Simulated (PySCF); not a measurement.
Compound: C2F6S.
Numbering: `[F:1][C:2]([F:3])([F:4])[S:5][C:6]([F:7])([F:8])[F:9]`

Computed by this run: PBE0-D3(BJ)/def2-TZVP geometry optimisation, gas phase (PySCF); density fitting, grid level 2; the optimiser is geomeTRIC in internal coordinates, started from a GFN2-xTB structure with every atom displaced at random (about 0.01 Å).

Step 0: E = -29197.5644 eV
```
atom  x, y, z in Å  |  force x, y, z in eV/Å
F1     -0.7459    0.9371    0.8781   -0.332   0.291  -0.183
C2     -1.3383    0.3272   -0.1457    0.784   0.360  -0.425
F3     -2.4493    0.9813   -0.4957    0.525  -0.244   0.167
F4     -1.6437   -0.8780    0.2611   -0.568  -0.580   0.114
S5     -0.2116    0.2550   -1.6237    0.023   0.050   0.516
C6      1.3117   -0.3006   -0.7317   -0.455   0.322   0.346
F7      1.8541    0.6619    0.0023   -0.084   0.231   0.060
F8      1.0775   -1.3257    0.0645   -0.259  -0.318   0.332
F9      2.2033   -0.6753   -1.6118    0.367  -0.112  -0.927
```

**Question.** Estimate the geometry and energy of step 1. (The exact step hangs on the optimiser's Hessian estimate; all steps are aligned on step 0, rigid shifts and turns removed.)

**Answer.** E = -29197.6367 eV, largest force 0.166 eV/Å
```
atom  x, y, z in Å  |  force x, y, z in eV/Å
F1     -0.8792    1.0272    0.9077    0.135   0.011   0.089
C2     -1.3330    0.3325   -0.1220   -0.125  -0.080  -0.075
F3     -2.4196    0.9369   -0.5952   -0.083   0.057  -0.037
F4     -1.6949   -0.8669    0.3195    0.132   0.035  -0.008
S5     -0.1827    0.2704   -1.5301    0.003  -0.011  -0.037
C6      1.3399   -0.3148   -0.7226   -0.143  -0.039  -0.069
F7      1.9206    0.6178    0.0196    0.024  -0.051   0.009
F8      1.1426   -1.3827    0.0404    0.058   0.055  -0.036
F9      2.1641   -0.6376   -1.7198   -0.001   0.022   0.163
```

The energy changes by -0.0723 eV. The first-order estimate −F·Δx gives -0.1957 eV and the mean of the old and new forces, exact on a quadratic surface, -0.0757 eV. The step makes an angle of 71° with the force vector and moves no atom by more than 0.164 Å.

The cost below is that of the whole optimisation. Time: 6.7 min wall, 14 min CPU; peak memory 1.4 GiB. Hardware: 2 threads of an Intel Xeon at 2.50 GHz, on a shared host.
